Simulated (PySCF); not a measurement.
Isomers of C4H8SSi2, one GFN2-xTB conformer each. Single-point energies are computed at PBE0/pcSseg-1 (PySCF, gas phase, no added dispersion term), electronic only.

Problem. Rank them by PBE0/pcSseg-1 energy, lowest first (kcal/mol).
A. `[SiH3]c1ccsc1[SiH3]`
B. `[SiH3:1][S:2][C:3]1=[CH:4][CH:5]=[CH:6][SiH2:7]1` with Si1–S2–C3–C4 0°
C. `[CH2:1]=[C:2]1[CH:3]=[C:4]([S:5][SiH3:6])[SiH2:7]1` with C3–C4–S5–Si6 2°
D. `[SiH3:1][S:2][SiH:3]1[CH:4]=[CH:5][CH:6]=[CH:7]1` with Si1–S2–Si3–C4 -51°
E. `[CH2:1]=[CH:2][S:3][SiH2:4][C:5]#[C:6][SiH3:7]` with C1–C2–S3–Si4 5°, C2–S3–Si4–C5 -63°
F. `C1=C[SiH2]SC=C[SiH2]1`
G. `[CH:1]#[C:2][C@@H:3]1[SiH2:4][SiH2:5][CH2:6][S:7]1` with C2–C3–Si4–Si5 -85°, C3–Si4–Si5–C6 -5°, Si4–Si5–C6–S7 -28°, Si5–C6–S7–C3 53°
H. `[CH:1]#[C:2][SiH2:3]/[CH:4]=[CH:5]\[S:6][SiH3:7]` with C2–Si3–C4–C5 180°, C4–C5–S6–Si7 180°
I. `[CH:1]#[C:2][C@H:3]1[SiH2:4][CH2:5][S:6][SiH2:7]1` with C2–C3–Si4–C5 163°, C3–Si4–C5–S6 -35°, Si4–C5–S6–Si7 17°, C5–S6–Si7–C3 8°

Solution. D (0.0), F (17.1), A (18.5), B (22.8), I (28.0), C (38.4), E (45.9), G (51.6), H (54.5).

As drawn, the highest has a C≡C bond, which the lowest lacks. Neighbours under 2.5 kcal/mol apart (C1=C[SiH2]SC=C[SiH2]1 and [SiH3]c1ccsc1[SiH3]) can change places with a better method, another conformer or zero-point energy. GFN2-xTB itself gives, in the same order: 0.0, 23.8, 4.6, 11.2, 27.5, 27.0, 39.1, 51.9, 44.9. Both levels put the same isomer lowest; measured from each level's own lowest isomer, the values differ by up to 13.9 kcal/mol ([SiH3]c1ccsc1[SiH3]: 4.6 against 18.5).

Problem. Which frontier levels, dipoles and rotational constants go with these structures?

Solution. 
```csv
SMILES,"HOMO (eV, PBE0/pcSseg-1)",LUMO (eV),dipole (D),"A, B, C (MHz)"
[SiH3]S[SiH]1C=CC=C1,-6.91,-1.88,1.64,"3277, 898.5, 775.5"
C1=C[SiH2]SC=C[SiH2]1,-7.12,-1.24,1.75,"1907, 1545, 976.2"
[SiH3]c1ccsc1[SiH3],-7.07,-1.07,0.58,"1772, 1407, 798.8"
[SiH3]SC1=CC=C[SiH2]1,-6.03,-1.58,1.30,"3351, 879.8, 708.4"
C#C[C@H]1[SiH2]CS[SiH2]1,-6.88,-0.16,1.53,"2488, 1145, 824.9"
C=C1C=C(S[SiH3])[SiH2]1,-6.16,-0.84,0.99,"3008, 834.2, 663.2"
C=CS[SiH2]C#C[SiH3],-6.61,-0.95,1.65,"2451, 640.9, 557.1"
C#C[C@@H]1[SiH2][SiH2]CS1,-6.50,-0.40,1.43,"1826, 1346, 1122"
C#C[SiH2]/C=C\S[SiH3],-6.74,-0.71,2.20,"7676, 488.4, 464.1"
```

Time and hardware: 9 timed runs behind this (PBE0/pcSseg-1 NMR shielding; inputs of 15 atoms) needed 53 to 86 s of wall time each (median 61 s), on one thread of Arm Neoverse V1 or Intel Xeon at 2.5 GHz. The hosts were shared with other jobs, which can slow a run.
